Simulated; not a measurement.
One geometry of Cu(NCMe)(SH) (C2H4CuNS), several levels of theory.

```yaml
crystal:
  periodic: [false, false, false]
  atoms:
    - {symbol: Cu, position_ang: [0.119771, 0.050387, -2.155866]}
    - {symbol: N, position_ang: [0.117778, 0.052095, -0.331375]}
    - {symbol: C, position_ang: [0.120641, 0.056169, 0.842337]}
    - {symbol: C, position_ang: [0.130459, 0.065573, 2.292500]}
    - {symbol: H, position_ang: [1.036363, 0.586079, 2.664458]}
    - {symbol: H, position_ang: [0.132052, -0.970083, 2.689844]}
    - {symbol: H, position_ang: [-0.763326, 0.592704, 2.684489]}
    - {symbol: S, position_ang: [0.170457, 0.072477, -4.297006]}
    - {symbol: H, position_ang: [-1.064186, -0.505391, -4.389383]}
basis:
  gaussian: {orbitals: def2-TZVP, initial_orbitals: start.molden}
hamiltonian: {xc: {name: wB97X-V}}
scf: {omitted_lower_state_checks: [starts]}
output: {orbitals: {seedname: orbitals}}
```

The file start.molden holds the orbitals of an earlier run on this structure, at another level or in another basis.

```sh
$ dft run in.yaml --threads 4 --pin off --events-out ev --progress --plain --max-ram 3916MiB
```

It prints (some lines left out):

```
Functional definition: wB97X-V
1493 factors; their error is unknown
313 factors; integrals over basis functions are off by at most 4.7e-5 eV
mean field evaluation 1: about -59101.2042 eV, gradient 7.7e0 eV
mean field evaluation 2: about -59101.2740 eV, gradient 1.7e-1 eV
mean field evaluation 4: about -59101.3068 eV, gradient 1.7e-3 eV
mean field -59101.30682237 eV, -2171.9329654176 hartree, gradient 2.0e-5 eV, S^2 0.000000; 0 other end points of the search recorded, 0 dependent functions left out
reference -59101.30681989 eV, -2171.9329653263 hartree; 34, 34 occupied and 165, 165 virtual orbitals, 1493 factors
Total energy: -59101.30681989 eV, -2171.9329653263 hartree
Checks for a lower state left out: starts
```

Hardware: 4 threads of Arm Neoverse V2 on a shared host. Wall time 7.5 s, peak host memory 0.69 GiB.

The first input with `hamiltonian: {xc: pbe, dispersion: d4}` (abridged; 1.9 s):

```
Functional definition: PBE
mean field -59093.00142060 eV, -2171.6277475320 hartree, gradient 1.7e-5 eV, S^2 0.000000
Total energy: -59093.17852597 eV, -2171.6342560344 hartree
Checks for a lower state left out: starts
```

As the first input, with `hamiltonian: {xc: hf}` (abridged; 1.9 s):

```
Functional definition: HF
mean field -59023.55384302 eV, -2169.0755961292 hartree, gradient 2.7e-5 eV, S^2 0.000000
Total energy: -59023.55384302 eV, -2169.0755961292 hartree
Checks for a lower state left out: starts
```

First input, but with `correlation: {method: ccsd_t, frozen_orbitals: {C: 1, Cu: 9, H: 0, "N": 1, S: 5}}` and without the key `hamiltonian` (abridged; 74 s):

```
Functional definition: HF
mean field -59023.55431134 eV, -2169.0756133396 hartree, gradient 7.2e-6 eV, S^2 0.000000
17 core orbitals not correlated: weight in the atoms' cores, before any rotation towards them, 1.000 or more for the frozen orbitals, at most 0.000 for the correlated occupied ones
second order -31.18135792 eV of doubles, -0.00000000 eV of singles
cycle   1  -28.32719609 eV  change     2.9e0 eV  update   2.5e-1
cycle   2  -29.76248560 eV  change    -1.4e0 eV  update   1.9e-1
cycle   3  -30.14998153 eV  change   -3.9e-1 eV  update   6.0e-2
cycle   4  -30.21099186 eV  change   -6.1e-2 eV  update   2.8e-2
cycle   5  -30.18037909 eV  change    3.1e-2 eV  update   1.4e-2
cycle   6  -30.17634239 eV  change    4.0e-3 eV  update   5.8e-3
cycle   7  -30.17882376 eV  change   -2.5e-3 eV  update   2.9e-3
cycle   8  -30.17786992 eV  change    9.5e-4 eV  update   1.3e-3
cycle   9  -30.17696384 eV  change    9.1e-4 eV  update   5.1e-4
cycle  10  -30.17719303 eV  change   -2.3e-4 eV  update   2.0e-4
cycle  11  -30.17742956 eV  change   -2.4e-4 eV  update   9.8e-5
cycle  12  -30.17733092 eV  change    9.9e-5 eV  update   6.8e-5
cycle  13  -30.17725525 eV  change    7.6e-5 eV  update   3.2e-5
cycle  14  -30.17727290 eV  change   -1.8e-5 eV  update   1.4e-5
perturbative correction -1.43251786 eV, -0.0526440602 hartree
Total energy: -59055.16410209 eV, -2170.2372517239 hartree
Checks for a lower state left out: starts
```

The first input with `hamiltonian: {xc: pbe0, dispersion: d4}`, `output: {forces: true, orbitals: {seedname: orbitals}}` (abridged; 4.3 s):

```
Functional definition: PBE0
mean field -59093.70171362 eV, -2171.6534828258 hartree, gradient 7.7e-6 eV, S^2 0.000000
Total energy: -59093.85210448 eV, -2171.6590095882 hartree
Atom 0 force     0.038522     0.017706    -0.434390 eV/Å
Atom 1 force     0.000339     0.007099     3.408378 eV/Å
Atom 2 force    -0.006030    -0.009627    -2.738738 eV/Å
Atom 3 force     0.009330     0.007703     0.427358 eV/Å
Atom 4 force    -0.439692    -0.253060    -0.248315 eV/Å
Atom 5 force    -0.002567     0.506160    -0.279175 eV/Å
Atom 6 force     0.435402    -0.259291    -0.273865 eV/Å
Atom 7 force    -0.500844    -0.234520     0.154128 eV/Å
Atom 8 force     0.465540     0.217831    -0.015382 eV/Å
Dipole moment:    -0.129373    -0.056306     2.220227 e Å
Checks for a lower state left out: starts
```

Geometry: PBE-D4/def2-SVP.

Correlated methods freeze 17 core orbitals.
